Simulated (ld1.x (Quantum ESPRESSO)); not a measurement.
# BLYP PAW dataset for scandium (Sc), scalar-relativistic all-electron reference.

- Element: scandium (Sc)
- Generator: ld1.x (Quantum ESPRESSO) 7.5
- Type: PAW
- Functional: BLYP
- Relativity: scalar-relativistic
- Frozen core: [Ne]
- Valence charge: 11
- Reference configuration: 3s2 3p6 3d2 4s1 4p0
- Partial waves: 3s (bound): rcut 2.00, rcutus 2.15 bohr; 4s (bound): rcut 2.00, rcutus 2.15 bohr; 3p (bound): rcut 1.60, rcutus 2.00 bohr; 4p (bound, empty): rcut 1.60, rcutus 2.00 bohr; 3d (bound): rcut 2.10, rcutus 2.85 bohr; 3d channel at 0.6 Ry: rcut 2.10, rcutus 2.85 bohr
- Local potential: all-electron potential smoothed inside 2.75 bohr (lloc = -1)
- Core correction: Bessel-smoothed model core inside 1.30 bohr
- Augmentation charge: BESSEL, radius 1.75 bohr

(1) Estimate the cutoffs (Ry, on a coarse ladder) from which the occupation-weighted sum of valence levels, in a spherical-Bessel basis at the reference potential, stays within 10 and 1 mRy of its value at 400 Ry.

(2) What does a ghost test show?

(3) Is the overlap operator S = 1 + Σ q|β⟩⟨β| positive definite (Bessel basis up to 400 Ry)?

Answers

(1) 21 Ry and 35 Ry.

(2) No extra level below or beside the all-electron valence levels (s, p, d, f tested).

(3) Yes: its lowest eigenvalue is 0.11 (p channel).

Test run stopped at test 4 of 7 (negative rho), 3 before it not solved. Not counted: 3s2 3p6 3d1 4s2 4p0 (solver errors, printed error -954 eV); 3s2 3p6 3d1 4s1 4p0 (solver errors, printed error -882 eV); 3s2 3p6 3d1 4s0 4p0 (solver errors, printed error -803 eV).

Timing: the run behind this took 9.2 s (wall time) on one thread (processor not recorded).
